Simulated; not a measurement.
PBE against PBE0 for [TaCl4]+, multiplicity 1. Each level is taken at its own relaxed geometries (where no basis is named, def2-TZVP with def2 ECPs; DFT functionals carry a dispersion term only where D3 is named).

The structure compared is the lowest at PBE0 among those that both levels reach and that pass the checks made (modes over 15 cm⁻¹, clear bonding, no singlet with degenerate open orbitals and, where defined, T1 under 0.022 for singlets or 0.03 for open shells and <S²> within 0.1 of the pure value). Its geometry at PBE0:

```xyz
5

Ta     0.0001     0.0001     0.0000
Cl     1.8066    -0.5869    -1.1274
Cl     0.5601     0.5076     2.0756
Cl    -0.9304     1.7572    -0.9623
Cl    -1.4364    -1.6780     0.0142
```
Charge +1, spin multiplicity 1.

| quantity | PBE | PBE0 | PBE − PBE0 |
|---|---|---|---|
| mean Cl–Ta bond (Å) | 2.225 | 2.209 | +0.016 |
| highest mode (cm⁻¹) | 451 | 470 | -19 |
| harmonic zero-point energy (kcal/mol) | 3.40 | 3.53 | -0.14 |

The ab initio and DFT runs are restricted. Only some starts were tried; other isomers or loose complexes may lie lower. Modes are matched by rank, not by symmetry. 

PBE0 is itself an approximate functional, so these are differences between two approximations. Differences are taken before rounding.
Like structures have the same bonds, angles within 12° and torsions within 30°; open shells and d-metal species must also agree within 0.045 Å and 12 % in the top mode, and such a diatomic may not be both longer by over 0.015 Å and stiffer by over 3 % at one level, to screen out the grossest mismatches of electronic state.
Spin–orbit coupling is left out, which matters for heavy atoms.
Bonds are judged by distance (1.2 times the sum of covalent radii, 1.32 for bridging hydrogen, 1.5 where pieces are held stiffly; atoms across a flat four-ring of two O, N, S or halogen bridges, and doubly bridged s-block atoms, are not joined).
